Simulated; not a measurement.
All-electron atom: Cn in [Rn] 5f14 6d10 7s2 (a chosen configuration; the ground configuration is not known). Method: scalar-relativistic Kohn-Sham, HCTH/407, spin-unpolarised, spherical densities, finite nucleus; Fermi nuclear charge, rms radius 6.07 fm (estimated from 0.836 A^(1/3) + 0.57 fm); computed with a radial shooting solver on a logarithmic mesh with Libxc functionals.

Normalised radial functions P(r) = r R(r), r in bohr:

r	6s	6p	7s
0.0009719	0.1506	0.0059	0.0513
0.001558	0.1798	0.0120	0.0612
0.002478	0.1991	0.0238	0.0678
0.003941	0.1924	0.0462	0.0655
0.006319	0.1337	0.0867	0.0455
0.01005	0.0027	0.1482	0.0009
0.01598	-0.1797	0.2172	-0.0612
0.02562	-0.2814	0.2285	-0.0958
0.04075	-0.0794	0.0666	-0.0268
0.06481	0.3331	-0.2430	0.1136
0.1039	0.1803	-0.2316	0.0601
0.1653	-0.5080	0.3304	-0.1730
0.2628	0.1035	0.1737	0.0436
0.4214	0.6456	-0.6224	0.1992
0.6702	-0.8864	0.2733	-0.3228
1.066	-1.0937	1.1245	-0.0440
1.709	-0.2526	0.5500	0.6707
2.718	-0.0131	0.0812	0.6197
4.322	-0.0001	0.0029	0.2362
6.929	0.0000	0.0000	0.0325

6s: eigenvalue -136.60 eV, 5 radial nodes at r = 0.0101, 0.0446, 0.117, 0.253, 0.526 bohr, <r> = 0.925 bohr, 90 % of the charge inside 1.30 bohr. 6p: eigenvalue -61.764 eV, 4 radial nodes at r = 0.0453, 0.128, 0.287, 0.614 bohr, <r> = 1.16 bohr, 90 % of the charge inside 1.66 bohr. 7s: eigenvalue -9.340 eV, 6 radial nodes at r = 0.0101, 0.0446, 0.116, 0.251, 0.509, 1.09 bohr, <r> = 2.45 bohr, 90 % of the charge inside 3.64 bohr.

Time and hardware: the calculation behind this took 0.21 s (wall time) on one thread (processor not recorded).
